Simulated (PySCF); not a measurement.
## Atomic charges by several schemes

Compound: C9H8.
Structure used (GFN2-xTB), in Å, numbered top down from 1:
```
atom  x, y, z in Å
C1     3.4910   -0.5319    0.1268
C2     2.3083   -0.3744    0.2166
C3     0.8743   -0.1920    0.2814
C4     0.4446    1.2038   -0.0731
C5    -0.7999    1.6236    0.1835
C6    -1.8721    0.7802    0.6299
C7    -2.0436   -0.5067    0.2530
C8    -1.1773   -1.2127   -0.6474
C9     0.1459   -1.0326   -0.7293
H10    4.5287   -0.6719    0.0665
H11    0.5140   -0.4383    1.2901
H12    1.1785    1.8543   -0.5264
H13   -1.0493    2.6652    0.0251
H14   -2.6616    1.2626    1.1927
H15   -2.9637   -1.0072    0.5278
H16   -1.6575   -1.9135   -1.3183
H17    0.7329   -1.4965   -1.5088
```

Density: PBE0/pcSseg-1 (PySCF); schemes: Mulliken, IAO, Hirshfeld and ESP-fitted. Isolated species at its GFN2-xTB geometry (one conformer only).

Question: Atoms with like bonding are taken together and averaged. For which atoms does the sign change between the 4 schemes (beyond +0.03 e in one, beyond −0.03 e in another)?

Answer: C2 and C3. Atomic charges aren't observables, and each scheme defines them in its own way.

Question: Do the Mulliken, IAO, Hirshfeld and ESP-fitted schemes agree on where the charge is lowest?

Answer: All schemes agree: Mulliken C1 (-0.425); IAO C1 (-0.251); Hirshfeld C1 (-0.121); ESP-fitted C1 (-0.375).

Question: At which atom do the 4 schemes differ most?

Answer: At C3: from -0.238 (Mulliken) to +0.467 e (ESP-fitted), 0.705 e apart.

Question: What partial charge does each atom carry?

Answer: In e; atoms taken as equivalent share a row and are averaged (×n: the atom named and its like, n in all):

| atom | environment | Mulliken | IAO | Hirshfeld | ESP-fitted |
| --- | --- | --- | --- | --- | --- |
| C1 | terminal alkyne carbon | -0.425 | -0.251 | -0.121 | -0.375 |
| C2 | alkyne carbon | +0.334 | -0.021 | -0.035 | -0.181 |
| C3 | allylic carbon | -0.238 | -0.139 | -0.017 | +0.467 |
| C4/C9 | alkene CH carbon | -0.076 | -0.125 | -0.029 | -0.320 |
| C5/C8 | alkene CH carbon | -0.058 | -0.167 | -0.057 | -0.121 |
| C6/C7 | alkene CH carbon | -0.123 | -0.160 | -0.045 | -0.136 |
| H10 | alkyne hydrogen | +0.036 | +0.201 | +0.090 | +0.294 |
| H11 | methine hydrogen | +0.177 | +0.173 | +0.049 | +0.039 |
| H12/H17 | vinylic hydrogen | +0.106 | +0.160 | +0.048 | +0.187 |
| H13/H16 | vinylic hydrogen | +0.108 | +0.158 | +0.051 | +0.142 |
| H14/H15 | vinylic hydrogen | +0.101 | +0.153 | +0.048 | +0.126 |

Mean size of the charges over all atoms: ESP-fitted 0.201 e, IAO 0.155 e, Mulliken 0.139 e, Hirshfeld 0.051 e. Each set sums to the total charge, 0, to within 0.001 e. The Mulliken scheme gives each basis function's population to the atom it is centred on and halves the overlap population of two atoms between them.

Some averages cover members that differ in this geometry: C6/C7, ESP-fitted -0.150 to -0.122 e.

Question: How closely do the schemes follow one another over all atoms?

Answer: Correlation coefficient and root-mean-square difference: IAO with Hirshfeld 0.96, 0.108 e; Mulliken with IAO 0.74, 0.119 e; Hirshfeld with ESP-fitted 0.74, 0.192 e; Mulliken with Hirshfeld 0.67, 0.140 e; IAO with ESP-fitted 0.65, 0.175 e; Mulliken with ESP-fitted 0.30, 0.242 e.

Question: Sum the charges by element.

Answer: 
| element | atoms | Mulliken | IAO | Hirshfeld | ESP-fitted |
| --- | --- | --- | --- | --- | --- |
| C | 9 | -0.844 | -1.315 | -0.435 | -1.243 |
| H | 8 | +0.843 | +1.315 | +0.434 | +1.243 |

Question: How many electrons does the Hirshfeld scheme count on C1?

Answer: Z − q = 6 − (-0.121) = 6.121.

Run time: the PBE0/pcSseg-1 NMR shielding run behind this (17 atoms in its input) took 25 s of wall time on one thread of Arm Neoverse V2, with a peak memory of 0.86 GiB. The host was shared with other jobs.
